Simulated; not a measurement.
Cu(PH3)(vinyl) (C₂H₆CuP). Charge 0, multiplicity 1. Geometry r2SCAN-D4/def2-SVP, basis def2-TZVP.

```csv
run,HOMO (eV),LUMO (eV)
A,-5.90,-0.97
B,-5.63,-1.12
C,-5.07,-1.42
D,-6.03,-0.75
```

B3LYP takes the VWN-RPA correlation. HSE06 is defined as in plane-wave codes, on full-range PBE exchange.

**Question.** The runs used B3LYP, HSE06, PBE0, r2SCAN. Estimate which is which.

**Answer.** A B3LYP (20 % exact exchange); B HSE06 (range-separated); C r2SCAN (0 % exact exchange); D PBE0 (25 % exact exchange). Exact exchange lowers occupied and raises empty levels; among semilocal functionals meta-GGAs tend to open the gap a little, and such runs are hard to tell apart. The gap grows from 3.65 eV (r2SCAN) to 5.28 eV (PBE0).

Run times: 4 timed runs behind this (inputs of 10 atoms) took 2.8 to 4.2 s of wall time each, on 4 threads of Arm Neoverse V1. The hosts were shared, so the times are rough. The program was a development build.
